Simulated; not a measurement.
A nudged elastic band was laid between two geometries of C3H8ClNSi (14 atoms, charge 0, multiplicity 1).

Computed with RKS B3LYP-D4/def2-SVP.

| Item | Value |
| --- | --- |
| movable images | 5 |
| climbing image | yes |
| spring | 5.0 eV/Å² |
| optimiser | quadratic models (default) |
| start path | IDPP |
| force threshold | 0.03 eV/Å |
| iteration limit | 60 |
| end points | relaxed |

Image 0:

```xyz
14
Properties=species:S:1:pos:R:3
C -0.289 -1.940 -0.451
C 0.370 -0.846 -0.020
N 1.139 -0.804 1.139
C 0.357 0.450 -0.796
Si -0.829 1.749 -0.119
Cl -0.214 2.326 1.805
H -0.305 -2.863 0.136
H -0.801 -1.944 -1.413
H 1.159 0.087 1.625
H 1.009 -1.585 1.773
H 1.370 0.888 -0.836
H 0.042 0.266 -1.836
H -2.211 1.215 -0.007
H -0.810 2.971 -0.970
```

Image 6:

```xyz
14
Properties=species:S:1:pos:R:3
C -0.085 -1.993 -0.677
C 0.266 -0.861 -0.036
N 0.471 -0.780 1.337
C 0.361 0.469 -0.742
Si -0.783 1.790 -0.018
Cl 0.130 2.643 1.666
H -0.166 -2.947 -0.149
H -0.318 -1.982 -1.742
H 1.098 -0.056 1.671
H 0.567 -1.659 1.834
H 1.390 0.871 -0.686
H 0.126 0.350 -1.811
H -2.099 1.232 0.383
H -0.971 2.893 -1.001
```

(1) What changes between the two ends?

(2) What energy profile does the band end with?

(3) What is the geometry of the highest image?

(4) What are the harmonic wavenumbers there?

## Answers

(1) No bond is made or broken. The height of N3 over the plane of its neighbours goes from 0.27 to -0.23 Å.

(2) It converged. The highest image is number 3 of 0 to 6, 3.0 kJ/mol above the first end and 1.9 kJ/mol above the last; the last end lies 1.1 kJ/mol above the first. A vibrational analysis at the climbing image gives one clearly imaginary mode, 325i cm⁻¹: a first-order saddle point.

| image | path coordinate (Å) | energy (kJ/mol) | height of N3 over the plane of its neighbours (Å) |
| --- | --- | --- | --- |
| 0 | 0.00 | 0.0 | 0.27 |
| 1 | 0.32 | 0.1 | 0.26 |
| 2 | 0.65 | 0.6 | 0.23 |
| 3 | 0.97 | 3.0 | -0.01 |
| 4 | 1.13 | 2.0 | -0.16 |
| 5 | 1.29 | 1.2 | -0.23 |
| 6 | 1.44 | 1.1 | -0.23 |

(3) 
```xyz
14
Properties=species:S:1:pos:R:3
C -0.160 -1.991 -0.617
C 0.304 -0.866 -0.031
N 0.733 -0.796 1.277
C 0.349 0.452 -0.765
Si -0.793 1.774 -0.049
Cl 0.073 2.572 1.690
H -0.212 -2.937 -0.073
H -0.489 -1.982 -1.655
H 1.069 0.069 1.673
H 0.741 -1.620 1.859
H 1.375 0.867 -0.767
H 0.062 0.305 -1.818
H -2.122 1.219 0.311
H -0.943 2.904 -1.007
```

(4) 325i, 64, 96, 145, 207, 393, 415, 449, 510, 539, 590, 686, 708, 712, 773, 801, 891, 903, 957, 988, 1086, 1138, 1198, 1375, 1414, 1433, 1620, 1712, 2230, 2252, 3024, 3100, 3151, 3254, 3612, 3740 cm⁻¹.

Time of the run: 70 s on 2 threads of AMD EPYC 9R45 96-Core Processor (Zen 5), with other jobs on the host, peak memory 0.36 GiB.
